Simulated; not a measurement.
The numbers below are computed, except where a source is named.
Species: Cf2+. Configuration: [Rn] 5f10.

Code: a radial shooting solver on a logarithmic mesh with Libxc functionals. Model: scalar-relativistic Kohn-Sham, Slater X-alpha with alpha = 0.888, spin-unpolarised, spherical densities, finite nucleus; Fermi nuclear charge, rms radius 5.84 fm (estimated from 0.836 A^(1/3) + 0.57 fm).

Energy parts (eV):
total: -899471.33
kinetic: 1087101.60
electron-nucleus: -2299732.91
Hartree: 331498.82
exchange: -18338.83

Orbitals (lengths in bohr, moments of r in powers of bohr; <r^-3> diverges for s and p1/2; r(max) is where P^2 peaks):
\begin{tabular}{lrrrr}
orbital & occ. & eigenvalue (eV) & r(max) & <r^-3> \\ \hline
1s & 2 & -135791.0 & 0.007208 & - \\
2s & 2 & -26098.83 & 0.04365 & - \\
2p & 6 & -21199.77 & 0.03800 & 62790 \\
3s & 2 & -6750.037 & 0.1240 & - \\
3p & 6 & -5408.108 & 0.1283 & 15650 \\
3d & 10 & -4353.264 & 0.1051 & 1637 \\
4s & 2 & -1799.777 & 0.2750 & - \\
4p & 6 & -1361.316 & 0.2968 & 4273 \\
4d & 10 & -958.7325 & 0.2990 & 413.2 \\
4f & 14 & -546.2118 & 0.2559 & 95.20 \\
5s & 2 & -423.7995 & 0.5606 & - \\
5p & 6 & -283.3711 & 0.6259 & 1092 \\
5d & 10 & -146.3784 & 0.6985 & 88.18 \\
6s & 2 & -73.7550 & 1.178 & - \\
6p & 6 & -40.9478 & 1.427 & 167.3 \\
5f & 10 & -21.9283 & 0.8568 & 10.39 \\
\end{tabular}

The highest occupied level is 5f at -21.928 eV. For comparison, the ionisation energy in NIST's Atomic Spectra Database is 22.4 eV (semi-empirical). In exact Kohn-Sham theory the highest level is minus the ionisation energy, but local and semilocal functionals leave it too shallow, through self-interaction and a potential that decays too fast; potentials with the right tail come closer. Summed over all electrons, <r^2> = 51.43 bohr^2, which gives a Langevin (diamagnetic) susceptibility term of -40.7 x 10^-6 cm^3/mol.

Beside tabulated values, note that spin-unpolarised runs miss the spin-polarisation part of the exchange energy of open shells, and scalar-relativistic runs lack spin-orbit coupling.

Run time: the run behind this took 0.17 s (wall time) on one thread (processor not recorded).
